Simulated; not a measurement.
Final energies of RuH4 in kcal/mol relative to the state "singlet", each level at its own relaxed geometry (unnamed code in def2-TZVP with def2 ECPs; no orbitals frozen; open shells unrestricted; singlets unrestricted at r2SCANh, unrestricted at CAM-B3LYP, restricted at MP2, restricted at CCSD(T)). Saddle points were followed down their imaginary modes. A star marks a level that ends at another structure (bonds, symmetry or shape) than CCSD(T). Multiplicity 3 is not shown (unconverged, doubtful, dissociated or too high). A few starts can't show that the lowest structure is among them.

The multiplicity alone is fixed; the levels may sit in different spatial states of the open shells.

CCSD(T) started from a stationary point reached with r2SCANh/def2-TZVP with def2 ECPs; MP2 started from a stationary point reached with r2SCANh/def2-TZVP with def2 ECPs, and so inherits that basin.

The structure taken as zero, at CCSD(T)/def2-TZVP with def2 ECPs:

```xyz
5

Ru     0.0572    -0.0745    -0.7538
H      1.1827     0.0280     0.2783
H     -0.0148     1.2133     0.0704
H     -1.2114     0.0092     0.0985
H     -0.0138    -1.1760     0.3065
```
Charge 0, spin multiplicity 1.

```csv
state,ends at CCSD(T) as,r2SCANh,CAM-B3LYP,MP2,CCSD(T)
singlet,"bonds of the start, four-coordinate with largest angles of 103° and 103° (C4v)",0.0,0.0,0.0,0.0
quintet,"bonds of the start, four-coordinate with largest angles of 142° and 132° (Cs)",46.9*,48.7,65.7*,(withheld)
```

Question: Estimate the withheld CCSD(T) energies.

Answer: 
- quintet, CCSD(T): 48.5

* quintet, r2SCANh: same bonds, four-coordinate with largest angles of 136° and 136° (Cs); against CCSD(T): sorted bond angles differing by up to 36°.
* quintet, MP2: same bonds, four-coordinate with largest angles of 133° and 133° (Cs); against CCSD(T): H–Ru 1.60/1.62 against 1.61/1.65/1.67 Å; sorted bond angles differing by up to 40°, perhaps another electronic state.

Frozen orbitals beyond the core potentials: 0. Spin–orbit coupling is left out, which matters for heavy atoms.
